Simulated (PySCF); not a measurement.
H$_{5}$GeMgN (SMILES [NH2][Mg][GeH3]), singlet, geometry from GFN2-xTB (such geometries of metal compounds can be far from the true shape).

PySCF was given this input:
```python
from pyscf import gto, scf, dft, tdscf

mol = gto.M(
    atom='''
Mg    0.26617056    1.22102758   -0.53707774
N    -0.81207045    2.12638915   -1.77237066
H    -1.24698601    3.03328076   -1.64154849
H    -0.70246454    2.03068423   -2.77718849
Ge    0.13463109   -0.93078152    0.63743613
H     0.84736679   -2.14739934    0.05188352
H     0.54759678   -1.14166926    2.09106185
H    -1.26326168   -1.52694284    0.72936278
''',
    basis='6-31g',
    verbose=4,
)

mf = dft.RKS(mol)
mf.xc = 'bhandhlyp'
mf.kernel()
td = mf.TDA()
td.nstates = 5
td.kernel()
td.analyze()
```

Q: What does this run give for the HOMO energy, lowest excitation energy found?

A: 
```
Quantity                          Result
------------------------------  --------
HOMO energy                     -7.49 eV
lowest excitation energy found   4.29 eV
```

Q: Roughly what does it cost on one core?

A: about 19 core-seconds (a rough figure).
